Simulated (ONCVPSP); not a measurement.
PBE ONCV dataset for At, scalar-relativistic all-electron reference.

ONCVPSP 4.0.1 input, shortened (lines: element, Z, core and valence counts, functional; n l f; lmax; l rc ep ncon nbas qcut; lloc lpopt rc5 dvloc0; l nproj debl; icmod fcfact rcfact), PBE, scalar-relativistic:

```
  At 85.00   10    5        4      upf
    1    0    2.00
    2    0    2.00
    2    1    6.00
    3    0    2.00
    3    1    6.00
    3    2   10.00
    4    0    2.00
    4    1    6.00
    4    2   10.00
    4    3   14.00
    5    0    2.00
    5    1    6.00
    5    2   10.00
    6    0    2.00
    6    1    5.00
    2
    0    1.15    0.00    4    9   10.90
    1    1.45    0.00    3    7   10.70
    2    1.90    0.00    4    8   10.10
    4    5    1.10    1.00
    0    2    0.90
    1    2    2.20
    2    2    1.90
    3    4.75    1.65
```

All-electron outer shells of the reference configuration (PBE, scalar-relativistic, ld1.x):

```tsv
shell	level (eV)	outermost node (bohr)	outermost maximum (bohr)
4d	-488.69	0.18	0.37
4f	-194.49	–	0.33
5s	-186.52	0.43	0.74
5p	-116.83	0.46	0.82
5d	-39.62	0.49	0.97
6s	-19.37	0.93	1.70
6p	-6.67	1.07	2.19
```

Calculated quality:

```
Cutoffs needed             : 47 Ha and 53 Ha (the cutoffs (Ha) at which the residual kinetic energy of the hardest occupied pseudo-wave falls to 1 and 0.1 mHa per electron)
Ghost test                 : no bound ghost flagged; GHOST(+) flagged for s at 482.5 eV
Largest excitation error   : -31 meV (all-electron minus pseudo) for 5s2 5p6 5d10 6s2 6p2, out of 4 test configurations
rms error of d²Exc/dni dnj : 4.15 mHa without and 3.19 mHa with the model core
```

Generation and tests took about 4.8 s on one core of a shared server CPU.
